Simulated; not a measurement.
Harmonic frequencies (cm⁻¹) at PBE0-D4/def2-TZVP from the program: 56, 150, 168, 229, 530, 543, 667, 667, 713, 840, 924, 946, 953, 1037, 1074, 1106, 1255, 1423, 2246, 2254, 2577, 2656, 3051, 3119.

Each molecule was computed in one conformer, which needn't be the lowest.

Which molecule is it?
A. `C[SiH2]BCl`
B. `BC[SiH2]Cl`
C. `CB([SiH3])Cl`
D. `BC([SiH3])Cl`

B.

Wall-clock times of runs on species here: PBE0-D4/def2-TZVP vibrational analysis (4 runs), 98 s to 7.9 min each. They ran on 2 threads of various Arm Neoverse and Intel Xeon processors (where recorded). Some shared hosts; development build.
